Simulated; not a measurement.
Computed with an electronic-structure code on PBE0-D4/def2-TZVP structures; ΔE is electronic, products minus reactants. CCSD(T)/CBS is the MP2 limit (def2-TZVPP, def2-QZVPP) plus CCSD(T) − MP2 in def2-TZVPP, frozen cores. DFT in def2-TZVPP. B3LYP here is the variant with VWN-RPA as its local correlation; programs differ in this. For Se outer-core shells are correlated without core-valence functions, which leaves a few kJ/mol of doubt a bond. Scalar relativity is left out up to krypton. Each species was taken in one conformer, which may not be the lowest.

Consider the redistribution: `CO[SiH](F)[Se]C` + `COB(Cl)Cl` → `C[Se]B(Cl)Cl` + `CO[SiH](F)OC`.

```
        level  ΔE (kcal/mol)
     B3LYP-D4            1.8
      ωB97X-V            1.9
      ωB97M-V            2.1
       B2PLYP            1.0
        B3LYP            1.9
HF/def2-TZVPP            1.7
HF/def2-QZVPP            1.6
MP2/CBS(def2)           -0.1
```

(1) What does CCSD(T)/CBS give? (Estimate.)

Largest T1 diagnostic among the species: 0.012.

## Answers

(1) Computed: +0.7 kcal/mol. The listed levels differ from it by 1.1, 1.2, 1.4, 0.3, 1.2, 1.0, 0.9, -0.8 kcal/mol.

In def2-TZVPP, CCSD(T) changes the Hartree–Fock value by −1.3 kcal/mol (the triples alone add −0.1 kcal/mol) and MP2 changes it by −2.0 kcal/mol.

CCSD(T)/CBS has its own doubt, a few kJ/mol and more with outer-core shells, so smaller differences from it don't rank the levels.

Wall-clock times of runs on species here (8 to 13 atoms): PBE0-D4/def2-TZVPP single point (4 runs), 2.4 to 4.5 s each on 2 to 4 threads, plus one NVIDIA H100 GPU for 2 of the runs; PBE0-D4/def2-TZVP vibrational analysis (2 runs), 2.1 to 2.5 min each on 2 to 4 threads. They ran on AMD EPYC 7R13 or Arm Neoverse V2 (where recorded). Some hosts and some GPUs were shared, and the program was a development build.
